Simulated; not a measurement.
Calculated with an electronic-structure code (gas phase, PBE0-D4/def2-TZVP geometries, no zero-point term in ΔE). CBS: MP2 limit from def2 TZ/QZ plus the TZ coupled-cluster correction, frozen cores. For Ge outer-core shells are correlated without core-valence functions, which leaves a few kJ/mol of doubt a bond. Scalar relativity is left out up to krypton. Each species was taken in one conformer, which may not be the lowest.

`[SiH3][SiH2][BH][GeH3]` + `BC(=C)CC` → `BC(=C)[SiH2][SiH3]` + `CC[BH][GeH3]`  (redistribution)

```
                 species  CCSD(T)/CBS(def2) energy (Eh)
`[SiH3][SiH2][BH][GeH3]`                    -2684.42367
              `BC(=C)CC`                     -182.38673
    `BC(=C)[SiH2][SiH3]`                     -684.42207
          `CC[BH][GeH3]`                    -2182.40126
```

Question: Work out ΔE.

Answer: ΔE = (-684.42207) + (-2182.40126) − (-2684.42367) − (-182.38673) = -0.01293 Eh = -33.9 kJ/mol.

Largest T1 diagnostic among the species: 0.014.

From PBE to PBE0 (25 % exact exchange), in def2-TZVPP and without D4, ΔE moves by −3.7 kJ/mol. In def2-TZVPP, CCSD(T) changes the Hartree–Fock value by +10.2 kJ/mol (the triples alone add +1.5 kJ/mol) and MP2 changes it by +4.9 kJ/mol.

Wall times of runs on species here (13 to 14 atoms): PBE0-D4/def2-TZVPP single point (4 runs), 3.1 to 5.5 s each; PBE0-D4/def2-TZVP relaxation (4 runs), 28 to 78 s each; CCSD(T)/def2-TZVPP single point (4 runs), 3.5 to 17 min each. They ran on 4 threads of Arm Neoverse V1. The hosts were shared with other jobs. The program was a development build.
